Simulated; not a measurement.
Consider the redistribution: `C=C[O][SnH3]` + `C=C=C(F)BC` → `C=C=[C](F)[SnH3]` + `C=COBC`.

Computed with an electronic-structure code on PBE0-D4/def2-TZVP structures; ΔE is electronic, products minus reactants. CCSD(T)/CBS is the MP2 limit (def2-TZVPP, def2-QZVPP) plus CCSD(T) − MP2 in def2-TZVPP, frozen cores. DFT in def2-TZVPP. B3LYP here is the variant with VWN-RPA as its local correlation; programs differ in this. def2 core potentials past Kr. For Sn outer-core shells are correlated without core-valence functions, which leaves a few kJ/mol of doubt a bond. One conformer a species, not always the lowest.

```json
{"level": "PBE-D4", "ΔE (kJ/mol)": "-43.7", "difference from CCSD(T)/CBS": "5.1"}
{"level": "r2SCAN-D4", "ΔE (kJ/mol)": "-41.0", "difference from CCSD(T)/CBS": "7.8"}
{"level": "PBE0-D4", "ΔE (kJ/mol)": "-46.8", "difference from CCSD(T)/CBS": "2.0"}
{"level": "ωB97X-V", "ΔE (kJ/mol)": "-46.6", "difference from CCSD(T)/CBS": "2.2"}
{"level": "PBE", "ΔE (kJ/mol)": "-43.4", "difference from CCSD(T)/CBS": "5.4"}
{"level": "r2SCAN", "ΔE (kJ/mol)": "-40.8", "difference from CCSD(T)/CBS": "8.0"}
{"level": "B3LYP", "ΔE (kJ/mol)": "-45.7", "difference from CCSD(T)/CBS": "3.1"}
{"level": "MP2/def2-TZVPP", "ΔE (kJ/mol)": "-53.0", "difference from CCSD(T)/CBS": "-4.2"}
{"level": "SCS-MP2/def2-TZVPP", "ΔE (kJ/mol)": "-51.8", "difference from CCSD(T)/CBS": "-3.0"}
{"level": "CCSD/def2-TZVPP", "ΔE (kJ/mol)": "-54.3", "difference from CCSD(T)/CBS": "-5.5"}
{"level": "HF/def2-QZVPP", "ΔE (kJ/mol)": "-44.5", "difference from CCSD(T)/CBS": "4.3"}
{"level": "MP2/def2-QZVPP", "ΔE (kJ/mol)": "-49.6", "difference from CCSD(T)/CBS": "-0.8"}
{"level": "SCS-MP2/def2-QZVPP", "ΔE (kJ/mol)": "-48.8", "difference from CCSD(T)/CBS": "0.0"}
{"level": "HF/CBS(def2)", "ΔE (kJ/mol)": "-44.4", "difference from CCSD(T)/CBS": "4.4"}
{"level": "MP2/CBS(def2)", "ΔE (kJ/mol)": "-47.7", "difference from CCSD(T)/CBS": "1.1"}
{"level": "CCSD/CBS(def2)", "ΔE (kJ/mol)": "-49.1", "difference from CCSD(T)/CBS": "-0.3"}
{"level": "CCSD(T)/CBS", "ΔE (kJ/mol)": "-48.8", "difference from CCSD(T)/CBS": "0"}
```

Largest T1 diagnostic among the species: 0.015.

In def2-TZVPP, CCSD(T) changes the Hartree–Fock value by −8.4 kJ/mol (the triples alone add +0.3 kJ/mol) and MP2 changes it by −7.4 kJ/mol. From PBE to PBE0 (25 % exact exchange), in def2-TZVPP and without D4, ΔE moves by −3.0 kJ/mol.

CCSD(T)/CBS has its own doubt, a few kJ/mol and more with outer-core shells, so smaller differences from it don't rank the levels.

Wall times of runs on species here (10 to 12 atoms): PBE-D4/def2-TZVPP single point (4 runs), 0.8 to 2.3 s each; PBE0-D4/def2-TZVPP single point (4 runs), 0.8 to 2.3 s each; r2SCAN-D4/def2-TZVPP single point (4 runs), 1.3 to 4.3 s each; MP2/def2-QZVPP single point (4 runs), 6 to 22 s each; PBE0-D4/def2-TZVP relaxation (4 runs), 9 to 50 s each; CCSD(T)/def2-TZVPP single point (4 runs), 38 s to 2.3 min each. They ran on 4 threads of AMD EPYC 9R45 or Arm Neoverse V1. The hosts were shared, and the program was a development build.
